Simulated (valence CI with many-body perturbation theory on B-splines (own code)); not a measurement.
The numbers below are computed, except where a source is named.
Run record, Rg⁹⁵⁺

Method: relativistic CI+MBPT: six valence electrons over a frozen Dirac-Fock core [Ne], radial functions for each j: 9 s, 9 p, 8 d, 6 f, 3 g, 1 h, with the one-electron correlation potential Σ1 (screened to all orders), the two-electron term Σ2, the three-electron term Σ3, Breit, model QED; selected single and double excitations, second order for the rest, scaled by the run's own slope (own B-spline code, finite nucleus).

Command, and the settings that its task file holds:

```sh
python run_cv.py task.json out
```

```
atom Rg  Z=111  mass_number=282  rms_radius_fm=6.0522
core [Ne]
valence 3s2 3p4
avg = 1
basis = M
breit = 1
cap = 60000
capref = 1200
cscale = 1
de = 0.0
dress = 0
eps = 2e-08
extrap = 1
h = 0.27
hh = 1
l2 = 3
lcore = 6
maxit = 60
n2 = 5
natural = 1
nlev = 35
nno = [5, 5, 5, 4, 2, 1]
nroot = 26
nsp = [4, 4, 3, 2, 1, 0]
pt2 = 1
qed = 1
rpa = 1
s1 = 1
s2 = 1
s3 = 1
screen = 1
tol = 2e-05
whole = 1
```

It took 6.8 min on 1 thread of Intel(R) Xeon(R) Processor @ 2.30GHz, on a shared host.

Log. The first blocks belong to the next ion, which gives the ionisation energy. Fields: 2J, parity (1 odd), roots, reference size, generating configurations, candidates as configurations/state functions, variational space P, stored matrix elements, Davidson steps; e2 is the range of second-order energies in hartree. The first line gives the box (bohr), its intervals, the orbitals and the steps of their self-consistent field. Window is the range of levels sought, series limit the energy at which the first omitted orbital would enter, core excitation an estimate of the first excitation out of the core, left out the lowest levels not solved, and shifts from estimates the range by which levels moved from their first estimate, all in cm⁻¹.

```
rmax 1.2 intervals 53 orbitals 63 references ['3s2 3p4', '3s2 3p3 3d', '3s 3p5', '3s2 3p2 3d2', '3s 3p4 3d'] scf 3 t 0.7
2J=3 par=1 roots 2 ref 33 generators 2 cand 6159/25898 P 1630/5991 nnz 5.1e+06 it 5
2J=3 par=1 roots 2 ref 33 generators 6 cand 15398/137133 P 3846/16879 nnz 3.6e+07 it 5
   second order: generators 11 cand 20126/205249 e2 -0.00010 -0.00005
reference levels 606, estimated 207, window 28644476 1/cm; series limit 95800241, core excitation 144938092
2J=4 par=0 roots 12 ref 47 generators 11 cand 34563/597249 P 2054/11999 nnz 1.1e+07 it 10
2J=4 par=0 roots 12 ref 47 generators 16 cand 40171/793969 P 7200/60000 nnz 1.8e+08 it 10
   second order: generators 34 cand 61497/1280051 e2 -0.02296 -0.00227
2J=0 par=0 roots 5 ref 18 generators 7 cand 25304/123666 P 4702/11996 nnz 7.5e+06 it 5
2J=0 par=0 roots 5 ref 18 generators 9 cand 26403/122761 P 12325/40353 nnz 7.6e+07 it 6
   second order: generators 25 cand 37874/224990 e2 -0.00018 -0.00003
2J=4 par=1 roots 7 ref 102 generators 8 cand 31089/580972 P 1864/11993 nnz 1.3e+07 it 7
2J=4 par=1 roots 7 ref 102 generators 13 cand 38478/774914 P 6115/54916 nnz 1.9e+08 it 7
   second order: generators 23 cand 42040/924262 e2 -0.00701 -0.00225
2J=6 par=1 roots 6 ref 95 generators 6 cand 24048/511138 P 1835/11992 nnz 1.3e+07 it 5
2J=6 par=1 roots 6 ref 95 generators 11 cand 35117/889532 P 5520/53311 nnz 1.9e+08 it 6
   second order: generators 19 cand 40868/1041310 e2 -0.00493 -0.00318
2J=2 par=1 roots 7 ref 81 generators 7 cand 25905/329377 P 2318/11997 nnz 1.1e+07 it 7
2J=2 par=1 roots 7 ref 81 generators 14 cand 37021/520189 P 7921/58424 nnz 2.1e+08 it 8
   second order: generators 23 cand 37578/602551 e2 -0.00297 -0.00091
2J=0 par=1 roots 3 ref 31 generators 5 cand 21349/114046 P 4019/11996 nnz 9.7e+06 it 5
2J=0 par=1 roots 3 ref 31 generators 11 cand 29788/174947 P 9513/35847 nnz 8e+07 it 5
   second order: generators 16 cand 30689/181323 e2 -0.00016 -0.00004
2J=8 par=1 roots 5 ref 68 generators 6 cand 26839/549898 P 1951/11993 nnz 1.2e+07 it 5
2J=8 par=1 roots 5 ref 68 generators 11 cand 34238/844534 P 5911/55954 nnz 1.9e+08 it 5
   second order: generators 16 cand 38821/995420 e2 -0.00520 -0.00285
2J=6 par=0 roots 6 ref 35 generators 6 cand 28371/635887 P 1609/11999 nnz 1.3e+07 it 5
2J=6 par=0 roots 6 ref 35 generators 10 cand 36095/850186 P 5173/54789 nnz 1.8e+08 it 8
   second order: generators 22 cand 56446/1336888 e2 -0.01784 -0.00490
2J=8 par=0 roots 5 ref 26 generators 7 cand 28643/610378 P 2177/11988 nnz 1e+07 it 5
2J=8 par=0 roots 5 ref 26 generators 9 cand 31313/704169 P 6701/59991 nnz 1.9e+08 it 5
   second order: generators 22 cand 50267/1240001 e2 -0.00888 -0.00256
2J=2 par=0 roots 9 ref 32 generators 8 cand 32776/411953 P 2015/11991 nnz 1.1e+07 it 8
2J=2 par=0 roots 9 ref 32 generators 12 cand 38442/576337 P 7422/58880 nnz 1.8e+08 it 9
   second order: generators 25 cand 53957/802719 e2 -0.00991 -0.00165
2J=10 par=1 roots 2 ref 38 generators 4 cand 23399/481653 P 1668/11991 nnz 1.4e+07 it 5
2J=10 par=1 roots 2 ref 38 generators 6 cand 27586/630594 P 4465/51622 nnz 2e+08 it 5
   second order: generators 11 cand 33351/799665 e2 -0.00560 -0.00251
left out: unestimated 33021078, estimated 30473217, shifts from estimates -248 to 192
operators 0.6
```

The Davidson iterations converged.

No measured spectrum was set against this ion. As an estimate, large intervals hold to a few tenths of a per cent, small ones and those within an open d or f shell to about a per cent. Among the levels kept, up to 1700 cm⁻¹ of a level comes from second order outside the variational space, and about a tenth of that is noise between levels of different J, which matters for small intervals. The start configuration was taken from a lighter ion of the sequence.

```yaml
Valence_energy: -3999.784 hartree
Ionisation_energy: 15590 eV
Reference_configurations_for_the_orbitals: 3s2 3p4, 3s2 3p3 3d, 3s 3p5, 3s2 3p2 3d2, 3s 3p4 3d
Radial_orbitals: 63
Box_radius: 1.194 bohr
Largest_variational_space: 60000
Lowest_levels: (3s^2 3p1/2^2 3p3/2^2) J=2 0.00, (3s^2 3p1/2^2 3p3/2^2) J=0 2.50, (3s^2 3p1/2^2 3p3/2 3d3/2) J=2 29.50, (3s^2 3p1/2^2 3p3/2 3d3/2) J=3 30.56, (3s^2 3p1/2^2 3p3/2 3d3/2) J=1 30.66, (3s^2 3p1/2^2 3p3/2 3d3/2) J=0 30.73, (3s^2 3p1/2^2 3d3/2^2) J=2 60.30, (3s^2 3p1/2^2 3d3/2^2) J=0 63.62, (3s^2 3p1/2^2 3p3/2 3d5/2) J=4 67.84, (3s^2 3p1/2^2 3p3/2 3d5/2) J=2 69.06, (3s^2 3p1/2^2 3p3/2 3d5/2) J=3 71.11, (3s^2 3p1/2^2 3p3/2 3d5/2) J=1 72.64, (3s^2 3p1/2^2 3d3/2 3d5/2) J=3 99.43, (3s^2 3p1/2^2 3d3/2 3d5/2) J=2 100.76 Ry
```

Levels are named by their leading jj configuration (3d3/2^4 stands for four electrons in 3d with j = 3/2), which in mixed levels can hold well under half, so a name can repeat and another be missing.
